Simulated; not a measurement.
Trial structure: O(SiH3)2, start shape: linear.

```xyz
9

O      0.0000     0.0000     0.0000
Si     0.0000     0.0000     1.7236
H     -1.3951     0.0000     2.2176
H      0.6976    -1.2082     2.2176
H      0.6976     1.2082     2.2176
Si     0.0000     0.0000    -1.7236
H      1.3951     0.0000    -2.2176
H     -0.6976    -1.2082    -2.2176
H     -0.6976     1.2082    -2.2176
```
Charge 0, spin multiplicity 1.

The numbers are results of PBE/def2-TZVP, restricted, not measurements.

After 5 energy evaluations the energy has fallen by 0.213 eV and the intended bonds are there, in a shape that is linear. The end point (D3d): saddle of order 3, 76i, 76i, 54i cm⁻¹. The lowest imaginary mode moves mainly O1, H4, H8, H5, H9. The symmetry of the start probably held the run here.
Pushed off the saddle, the structure relaxes by a further 0.030 eV and now the bonds are those of the previous point, in a shape that is bent, 144° (now against before: sorted bond angles differing by up to 36°). The end point (C2, very nearly C2v): minimum.

Final geometry:
```xyz
9

O      0.0000    -0.4905     0.0000
Si     0.0749     0.0220     1.5691
H     -1.1310     0.8410     1.9074
H      0.1234    -1.1876     2.4411
H      1.3017     0.8506     1.7881
Si    -0.0749     0.0220    -1.5691
H      1.1310     0.8410    -1.9074
H     -0.1234    -1.1876    -2.4411
H     -1.3017     0.8506    -1.7881
```

Bonds are judged by distance (1.2 times the sum of covalent radii, 1.32 for bridging hydrogen, 1.5 where pieces are held stiffly; atoms across a flat four-ring of two O, N, S or halogen bridges, and doubly bridged s-block atoms, are not joined).
